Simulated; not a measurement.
CH5AlS2: structure from calculated spectroscopic constants

These gas-phase data were calculated for one isomer of CH5AlS2 at BLYP-D3(BJ)/def2-SVP (harmonic, unscaled wavenumbers; equilibrium rotational constants with average atomic masses):

* rotational constants: 3.792, 2.05, 1.342 GHz
* all wavenumbers above 1500 cm⁻¹: 3043, 3027, 2948, 2585, 2582
* dipole moment: 0.17 D (PBE0/def2-TZVPD)

Candidates:

(1) `[CH3][Al]([SH])[SH]`, a singlet
(2) `C[S][AlH][SH]`, a singlet

Question: Which candidate do the data belong to?

Answer: Candidate (1). No mode falls between 1700 and 2050 cm⁻¹, where the Al–H stretch of (2) would stand.

The same quantities for all candidates:

```tsv
	rotational constants (GHz)	wavenumbers above 1500 cm⁻¹	dipole (D)	E above the lowest, BLYP-D3(BJ)/def2-SVP (kcal/mol)
(1)	3.792, 2.05, 1.342	3043, 3027, 2948, 2585, 2582	0.17	0.0
(2)	5.706, 1.918, 1.449	3079, 3075, 2976, 2577, 1913	0.72	13.9
```

Harmonic stretches to hydrogen usually lie a few per cent above observed fundamentals. Each candidate is one conformer. Programs: an electronic-structure code.

Time and hardware: 6 timed runs behind this (inputs of 9 atoms) took 15 s to 2.4 min of wall time each (median 74 s), on 2 threads of Intel Xeon at 2.5 GHz (Skylake/Cascade Lake). The hosts were shared, so the times are rough. The program was a development build.
